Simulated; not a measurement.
Worked example: the interaction energy

The pair of CO2 (SMILES O=C=O, atoms 1–3) and SiH4 (SMILES [SiH4], atoms 4–8), both closed shells, in one local arrangement (a lower one may exist), relaxed at PBE0-D4/def2-TZVP:

```
8
angstrom
O -0.3733 -1.2705 -2.7615
C -0.2958 -0.1846 -2.3723
O -0.2184 0.9031 -1.9846
Si 0.1777 0.1153 1.4245
H -0.9971 1.0195 1.3660
H 1.4031 0.8542 1.0320
H -0.0299 -1.0243 0.4924
H 0.3337 -0.4127 2.8033
```

Both fragments are computed in the basis of the whole pair.

Basis: def2-TZVPPD and def2-QZVPPD; cores frozen in the correlated methods.

Energies in eV:

| quantity | pair | first fragment | second fragment |
| --- | --- | --- | --- |
| Hartree–Fock, triple zeta (X = 3) | -13033.58589 | -5108.05529 | -7925.54819 |
| Hartree–Fock, quadruple zeta (X = 4) | -13034.04567 | -5108.26192 | -7925.80088 |
| MP2 correlation, X = 3 | -20.31267 | -16.33398 | -3.92433 |
| MP2 correlation, X = 4 | -21.75147 | -17.52120 | -4.17191 |
| CCSD(T) correlation, X = 3 | -21.76326 | -16.86722 | -4.84174 |

(1) Work out the interaction energy at the basis limit: extrapolate Hartree–Fock as E(X) = E∞ + A exp(−7.88 √X) and the MP2 correlation as E(X) = E∞ + B X^−2.97 (the exponents that Neese and Valeev fitted for def2-TZVPP and QZVPP, reused here for the diffuse sets), then add CCSD(T) − MP2 in triple zeta.

No T1 diagnostic of these runs exceeds 0.019.

Results:

(1) Each step is linear, so take the differences first (pair − first fragment − second fragment): Hartree–Fock 0.01759 (X = 3) and 0.01713 (X = 4); MP2 correlation -0.05436 and -0.05836; CCSD(T) correlation -0.05430.
Two points give E∞ = E(4) + w [E(4) − E(3)], with w = 1/(exp(7.88 (2 − √3)) − 1) = 0.1377 for Hartree–Fock and w = 1/((4/3)^2.97 − 1) = 0.7407 for the correlation.
Hartree–Fock: 0.01713 + 0.1377 × (-0.00046) = 0.0171 eV.
MP2 correlation: -0.05836 + 0.7407 × (-0.00400) = -0.0613 eV.
CCSD(T) − MP2: -0.05430 − (-0.05436) = 0.0001 eV.
Sum: 0.0171 + (-0.0613) + 0.0001 = -0.0441 eV, or -1.02 kcal/mol. Plain CCSD(T) in triple zeta gives -0.0367 eV, so the larger basis shifts the result by -0.0074 eV.

For scale, one of the runs: CCSD(T)/def2-TZVPPD, 233 basis functions, launched by `dft run in.yaml --threads 4 --pin off --events-out ev --progress --plain --max-ram 9574MiB`. Time: 58 s of wall clock on 4 CPU threads of an Arm Neoverse V2; the host was shared. Peak host memory: 4.1 GiB.
